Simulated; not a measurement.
Ac76+, configuration [Ne] 3s2 3p1.

All-electron calculation, scalar-relativistic Kohn-Sham, SCAN, spin-polarised, spherical densities, finite nucleus; open shells are filled with parallel spins first (spin-orbit coupling, left out, can overturn this in heavy ions); meta-GGA in the generalised Kohn-Sham scheme; Fermi nuclear charge, rms radius 5.6697 fm. Program: a radial shooting solver on a logarithmic mesh with Libxc functionals.

Energy parts (Ry):
total: -35895.1919
kinetic: 43627.5726
electron-nucleus: -81726.6260
Hartree: 2587.6996
exchange-correlation: -383.8380

Orbitals (lengths in bohr, moments of r in powers of bohr; r(max) is where P^2 peaks):
orbital  occ.  eigenvalue (Ry)       <r^4>    r(max)
1s up       1        -8404.582   2.327e-07  0.008613
1s down     1        -8404.129   2.327e-07  0.008613
2s up       1        -1962.767  0.00003058   0.05048
2s down     1        -1962.442  0.00003055   0.05049
2p up       3        -1732.453  0.00002640   0.04265
2p down     3        -1731.968  0.00002637   0.04267
3s up       1        -798.2460   0.0008276    0.1369
3s down     1        -796.2649   0.0008292    0.1369
3p up       1        -731.1680   0.0008815    0.1367

The highest occupied level is 3p up at -9948.0 eV. For comparison, the ionisation energy in NIST's Atomic Spectra Database is 10660 eV (theoretical). In exact Kohn-Sham theory the highest level is minus the ionisation energy, but local and semilocal functionals leave it too shallow, through self-interaction and a potential that decays too fast; potentials with the right tail come closer. The spin density at the nucleus is 10.5 e/bohr^3 (1s -134.7, 2s 72.5, 3s 72.7). Spin moment in Bohr magnetons: 1. The electron density at the nucleus is 5.302e+06 e/bohr^3 (large components only).

Empty levels of this run are not shown, since the potential may be unsettled where no density lies.

Cost: the calculation behind this took 0.12 s (wall time) on one thread (processor not recorded).
